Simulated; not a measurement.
A set of 12 reactions (isomerisation), with CCSD(T)/CBS values in kJ/mol:

```json
{"reaction": "`CC[Si]O[SiH3]` → `C=C[SiH2]O[SiH3]`", "ΔE": "-56.2"}
{"reaction": "`CC(Cl)/C=C/O` → `C=C(Cl)OCC`", "ΔE": "43.3"}
{"reaction": "`C[Si@H](O)[Si@H](O)F` → `O[SiH2]C[SiH](O)F`", "ΔE": "-49.3"}
{"reaction": "`CO[SiH2][O][GeH3]` → `O[SiH](O)[CH2][GeH3]`", "ΔE": "-70.3"}
{"reaction": "`C/C=C/C` → `C=CCC`", "ΔE": "9.7"}
{"reaction": "`O=CC([SiH3])[SeH]` → `CC1(O)[SiH2][Se]1`", "ΔE": "-48.4"}
{"reaction": "`O=C[SiH2]BO` → `OC[SiH]1BO1`", "ΔE": "8.7"}
{"reaction": "`BO[SiH](C)F` → `CBO[SiH2]F`", "ΔE": "1.7"}
{"reaction": "`CB/C=C/O` → `CC1CB1O`", "ΔE": "-67.5"}
{"reaction": "`CC[SiH2][AlH2]` → `C[SiH2][CH2][AlH2]`", "ΔE": "-66.4"}
{"reaction": "`C=C=N` → `[C-]#[N+]C`", "ΔE": "-14.7"}
{"reaction": "`C[Si](C)(N)S` → `CC(S)N[SiH3]`", "ΔE": "233.4"}
```

Program: an electronic-structure code. Geometries: PBE0-D4/def2-TZVP. ΔE: electronic, gas phase. CCSD(T)/CBS adds triple-zeta CCSD(T) − MP2 to the extrapolated MP2 energy (def2 sets, frozen cores). Small cases extrapolate CCSD(T) itself. Double bonds are as drawn, so ΔE can hold a change between cis and trans. Functionals use def2-TZVPP. B3LYP here is the variant with VWN-RPA as its local correlation; programs differ in this. For Ge, Se outer-core shells are correlated without core-valence functions, which leaves a few kJ/mol of doubt a bond. Scalar relativity is left out up to krypton. One conformer a species, not always the lowest.

Problem. Give the mean, mean absolute and largest difference (level minus CCSD(T)/CBS, kJ/mol) for: PBE-D4, r2SCAN-D4, PBE0-D4, B3LYP-D4, ωB97X-V, r2SCAN, PBE0, B3LYP, MP2/def2-TZVPP, SCS-MP2/def2-TZVPP, CCSD/def2-TZVPP, SCS-MP2/def2-QZVPP, MP2/CBS(def2), CCSD/CBS(def2). (An estimate is asked.)

Solution. The calculation gave: 
```csv
level,mean,mean absolute,largest
PBE-D4,6.0,8.8,33.4
r2SCAN-D4,2.1,6.1,27.8
PBE0-D4,2.9,6.5,20.7
B3LYP-D4,5.8,8.0,16.3
ωB97X-V,1.5,4.8,12.9
r2SCAN,2.1,6.3,27.9
PBE0,2.9,6.7,20.8
B3LYP,5.8,8.7,18.9
MP2/def2-TZVPP,-2.7,3.2,-9.3
SCS-MP2/def2-TZVPP,-0.7,5.4,13.7
CCSD/def2-TZVPP,1.2,4.5,13.9
SCS-MP2/def2-QZVPP,-1.2,4.2,11.1
MP2/CBS(def2),-3.9,6.3,-12.1
CCSD/CBS(def2),0.0,1.5,-5.2
```

The largest T1 diagnostic in the set is 0.017, for `O=C[SiH2]BO` (customary mark 0.02).

CCSD(T)/CBS is a level of theory with its own doubt, and the functionals carry their triple-zeta basis error, so these figures describe this set and don't rank the functionals.

Wall times of runs on species here (6 to 14 atoms): PBE-D4/def2-TZVPP single point (24 runs), 0.6 to 12 s each on 2 to 4 threads, plus one NVIDIA H100 GPU for 5 of the runs; r2SCAN-D4/def2-TZVPP single point (24 runs), 0.85 to 10 s each on 2 to 4 threads, plus one NVIDIA H100 GPU for 5 of the runs; PBE0-D4/def2-TZVP relaxation (24 runs), 3 s to 2.1 min each on 2 to 4 threads, plus one NVIDIA H100 GPU for 6 of the runs; PBE0-D4/def2-TZVP vibrational analysis (9 runs), 14 s to 3.6 min each on 2 to 4 threads, plus one NVIDIA H100 GPU for one of the runs. They ran on various AMD EPYC, Arm Neoverse and Intel Xeon processors (where recorded). Some hosts and some GPUs were shared, so the times are rough. The program was a development build.
